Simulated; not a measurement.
Reactions of C2H8SeSi (`C[SiH](C)[SeH]`).

Program: an electronic-structure code. Geometries: PBE0-D4/def2-TZVP. ΔE: electronic, gas phase. CCSD(T)/CBS is the MP2 limit (def2-TZVPP, def2-QZVPP) plus CCSD(T) − MP2 in def2-TZVPP, frozen cores. This one scheme is used for every species. Functionals use def2-TZVPP. B3LYP here is the variant with VWN-RPA as its local correlation; programs differ in this. No spin–orbit coupling; open shells (•) take unrestricted orbitals. def2 core potentials past Kr. For Ge, I, Se outer-core shells are correlated without core-valence functions, which leaves a few kJ/mol of doubt a bond. Scalar relativity is left out up to krypton. Each species was taken in one conformer, which may not be the lowest. Close contacts that the SMILES don't draw, and that count in the energies: H···Al 1.93 Å in `C[SiH](C)[S][AlH2]`.

```
                                                                       reaction  B3LYP-D4 (kJ/mol)  CCSD/CBS(def2) (kJ/mol)
`C[SiH](C)[SeH]` + `C[O][GeH]([F])[F]` → `C[O][Ge]([F])([F])[SeH]` + `C[SiH2]C`                 10                       17
                             `C[SiH](C)[SeH]` + CH₃OH → `CO[SiH](C)[SeH]` + CH₄               -113                     -108
                           `C[SiH](C)[SeH]` + `OPO` → `OP(O)[SeH]` + `C[SiH2]C`                 34                       47
                                    `C[SiH](C)[SeH]` + HI → `C[SiH](C)I` + H₂Se                -28                      -31
          `C[SiH](C)[SeH]` + `CO[SiH](F)Cl` → `CO[Si](F)(Cl)[SeH]` + `C[SiH2]C`                 13                       17
                  `C[SiH](C)[SeH]` + `[AlH2][SH]` → `C[SiH](C)[S][AlH2]` + H₂Se                 -3                       -2
                `C[SiH](C)[SeH]` + `B1O[SiH2]1` → `[SeH][SiH]1BO1` + `C[SiH2]C`                 -2                        0
                                       `C[SiH](C)[SeH]` → `[SeH]`• + `C[SiH]C`•                343                      360
                                   `C[SiH](C)[SeH]` → `[CH3]`• + `C[SiH][SeH]`•                368                      384
                                `C[SiH](C)[SeH]` + H₂O → `C[SiH](O)[SeH]` + CH₄               -110                     -104
```

Q: Give the CCSD(T)/CBS values in the same order. (Best estimate.)

A: The calculation gave: 16, -108, 44, -31, 16, -6, 0, 370, 392, -103 kJ/mol.

Largest T1 diagnostic: 0.017, for `B1O[SiH2]1`.

Wall-clock times of runs on species here (2 to 14 atoms): PBE0-D4/def2-TZVPP single point (24 runs), 0.2 to 6 s each on 2 to 4 threads, plus one NVIDIA H100 GPU for 3 of the runs; CCSD(T)/def2-QZVPP single point (8 runs), 1.4 to 87 s each on 2 threads; MP2/def2-QZVPP single point (16 runs), 6 to 53 s each on 2 to 4 threads, plus one NVIDIA H100 GPU for 3 of the runs; PBE0-D4/def2-TZVP vibrational analysis (21 runs), 0.8 s to 4.7 min each on 2 to 4 threads. They ran on various AMD EPYC, Arm Neoverse and Intel Xeon processors (where recorded). Some hosts and some GPUs were shared, and the program was a development build.
